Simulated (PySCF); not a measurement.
Here is a job for PySCF.
```python
from pyscf import gto, scf, dft

mol = gto.Mole()
mol.atom = '''
    C    -1.40271709    0.31982460    0.08199195
    S     0.23015887   -0.47502634   -0.16374880
    O     1.23323382    0.53427620    0.21796294
    H    -1.50359788    0.60751929    1.12391325
    H    -2.16276523   -0.40228329   -0.19206470
    H    -1.46574686    1.20202827   -0.54752301
'''
mol.basis = 'cc-pvtz'
mol.spin = 1
mol.verbose = 4
mol.build()

mf = dft.UKS(mol)
mf.xc = 'camb3lyp'
mf.kernel()
```

### Question
What does this run give for the nuclear repulsion energy, <S^2>, Mulliken (on the basis functions themselves) charges in atom order, HOMO energy?

### Answer

| Property | Value |
|---|---|
| nuclear repulsion energy | 107.6341 Eh |
| <S^2> | 0.756 |
| Mulliken (on the basis functions themselves) charges in atom order | C1 -0.30, S2 0.37, O3 -0.40, H4 0.12, H5 0.09, H6 0.12 |
| HOMO energy | -8.02 eV |

These values belong to the state on which the SCF converged, which isn't shown to be the lowest.

### Question
Roughly what does it cost on one core?

### Answer
roughly 50 core-seconds.
